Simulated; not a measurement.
The numbers below are computed, except where a source is named.
Effect of the nuclear size on the astatine ion At63+, [Ar] 3d4. Level of theory: Dirac Kohn-Sham, BLYP, spin-unpolarised, spherical densities, finite nucleus; open shells are shared between the two j in proportion to 2j + 1; Fermi nuclear charge, rms radius 5.5391 fm (a radial shooting solver on a logarithmic mesh with Libxc functionals). The rms radius is varied about that value; shifts are against it.

rms radius (fm)  total energy shift (eV)  density at nucleus (e/bohr^3)  1s1/2 shift (meV)  2s1/2 shift (meV)  3s1/2 shift (meV)  3p1/2 shift (meV)  3d5/2 shift (meV)  4s1/2 (empty) shift (meV)  4p1/2 (empty) shift (meV)
4.8024                             -43.7                      3.728e+06             -17400              -2760               -706              -40.1               21.3                       -260                      -17.0
5.1735                             -22.1                      3.599e+06              -8780              -1390               -357              -20.3               10.8                       -131                      -8.62
5.5391                                 0                      3.485e+06              0.000              0.000              0.000              0.000              0.000                      0.000                      0.000
5.7108                              10.6                      3.435e+06               4230                672                172               9.82              -5.20                       63.3                       4.16
6.802                               82.2                      3.163e+06              32700               5180               1330               76.1              -40.1                        488                       32.3

Slopes of the eigenvalues against <r^2> in GHz/fm^2, as finite differences over the two radii next to the reference (eigenvalue slopes, not the field-shift constants of lines): 1s1/2 538000, 2s1/2 85400, 3s1/2 21900, 3p1/2 1250, 3d5/2 -661, 4s1/2 (empty) 8040, 4p1/2 (empty) 528.

Timing: 5 timed runs behind this needed 0.1 s of wall time each, on one thread (processor not recorded).
